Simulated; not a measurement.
Harmonic frequencies (cm⁻¹) at PBE0-D4/def2-TZVP from the program: 44, 125, 168, 262, 376, 712, 714, 790, 814, 940, 952, 974, 986, 1125, 1157, 1178, 1314, 1392, 1423, 1474, 1490, 1514, 2199, 2204, 2256, 3000, 3033, 3056, 3135, 3140.

Each molecule was computed in one conformer, which needn't be the lowest.

(1) Which molecule is it?
A. `CO[SiH2]C`
B. `C[Si](C)(O)Cl`
C. `CCO[SiH3]`
D. `CC[SiH2]O`

Answers

(1) C.

Wall times of runs on species here: PBE0-D4/def2-TZVP vibrational analysis (4 runs), 65 s to 2.6 min each. They ran on 4 threads of various Arm Neoverse and Intel Xeon processors. Shared hosts; development build.
